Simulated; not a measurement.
Trial structure: Cl2H2O2Si2 (intended: SMILES Cl[Si]1(Cl)O[SiH2]O1), H8 moved onto O4.

```xyz
8

Cl     1.9518    -1.6060     0.5350
Si     0.8168     0.1441     0.3448
Cl     1.9583     1.9002     0.3559
O     -0.2598     0.0780    -0.9885
Si    -1.5579     0.1378     0.1347
O     -0.4774     0.2039     1.4683
H     -2.3331    -1.1121     0.1300
H     -0.0988     0.2542    -1.9802
```
Charge 0, spin multiplicity 1.

Method: B3LYP (VWN5)/def2-TZVP, restricted as run.

After 57 energy evaluations the energy has fallen by 246.6 kJ/mol and it rearranges. Against the start: No longer counted as bonds: O4–Si5 (1.72 → 4.11 Å). The end point (C1): minimum.

Final geometry:
```xyz
8

Cl     1.2078    -1.6731     0.2123
Si     0.5307     0.2282    -0.1531
Cl     1.8053     1.5365     0.7741
O      0.4536     0.5141    -1.7488
Si    -2.3601    -0.0212     1.1974
O     -0.9595     0.4382     0.4298
H     -1.9276    -1.4503     1.5688
H      1.2496     0.4277    -2.2805
```

Another start of this set ends 159.8 kJ/mol lower at this level (the intended structure, SMILES Cl[Si]1(Cl)O[SiH2]O1; C2v). Bonds are judged by distance (1.2 times the sum of covalent radii, 1.32 for bridging hydrogen, 1.5 where pieces are held stiffly; atoms across a flat four-ring of two O, N, S or halogen bridges, and doubly bridged s-block atoms, are not joined).
